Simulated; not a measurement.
Sc4+, 17 electrons, occupied as [Ne] 3s2 3p5 (the NIST ground configuration). Method: scalar-relativistic Kohn-Sham, PBE, spin-polarised, spherical densities, finite nucleus; open shells are filled with parallel spins first; Fermi nuclear charge, rms radius 3.5459 fm; computed with a radial shooting solver on a logarithmic mesh with Libxc functionals.

Local quantities along the radius. ELF = 1/(1 + alpha^2) is the electron localisation function; alpha = (tau - tau_W)/tau_unif compares the Pauli kinetic energy density with that of the uniform gas (summed over spins); 4 pi r^2 rho is in e/bohr; -r V(r) is the screened charge that the Kohn-Sham potential of spin up presents (atomic units). tau is taken from the large components.

r (bohr)	ELF	alpha	4 pi r^2 rho	-r V(r)
0.00303	1.000	0.01382	0.6754	20.84
0.003852	1.000	0.01425	1.048	20.78
0.004858	1.000	0.01491	1.590	20.71
0.006176	1.000	0.01593	2.417	20.62
0.007851	1.000	0.01741	3.620	20.51
0.009981	1.000	0.01960	5.319	20.36
0.01269	0.999	0.02284	7.630	20.18
0.016	0.999	0.02763	10.51	19.96
0.02034	0.999	0.03551	14.08	19.68
0.02586	0.998	0.04893	17.99	19.32
0.03287	0.995	0.07346	21.65	18.89
0.04179	0.985	0.1224	24.19	18.38
0.05312	0.950	0.2292	24.79	17.76
0.067	0.823	0.4642	23.28	17.07
0.08517	0.513	0.9750	20.44	16.24
0.1083	0.279	1.606	18.39	15.29
0.1376	0.305	1.510	19.19	14.25
0.175	0.556	0.8932	22.80	13.18
0.2207	0.777	0.5350	26.01	12.07
0.2805	0.852	0.4170	24.99	10.89
0.3566	0.788	0.5184	18.56	9.727
0.4533	0.369	1.307	10.74	8.615
0.5763	0.113	2.807	6.752	7.524
0.7268	0.401	1.223	7.175	6.821
0.9239	0.835	0.4440	8.048	6.103
1.175	0.882	0.3664	6.309	5.463
1.493	0.793	0.5104	3.139	4.946
1.898	0.482	1.037	0.9456	4.613
2.394	0.101	2.976	0.1716	4.484
3.043	0.005	14.03	0.01453	4.273
3.869	0.000	118.0	0.0005037	4.099

On this mesh the ELF has minima near r = 0.12, 0.58 bohr, which separate the shells, and maxima near 0.28 (0.85), 1.2 (0.88).

Self-consistent cycle (total energy in hartree, residual of the potential): 1: -757.276267, 7e+00; 2: -758.828230, 4e+00; 3: -759.714994, 2e-01; 4: -759.716467, 1e-01; 5: -759.716905, 1e-03; 6: -759.716901, 3e-04; 7: -759.716901, 9e-05; 8: -759.716901, 3e-06; 9: -759.716901, 2e-06; 10: -759.716901, 1e-06; 11: -759.716901, 9e-07; 12: -759.716901, 3e-08; 13: -759.716901, 1e-08; 14: -759.716901, 2e-08; 15: -759.716901, 9e-09; 16: -759.716901, 1e-09.

The calculation behind this took 0.12 s (wall time) on one thread (processor not recorded).
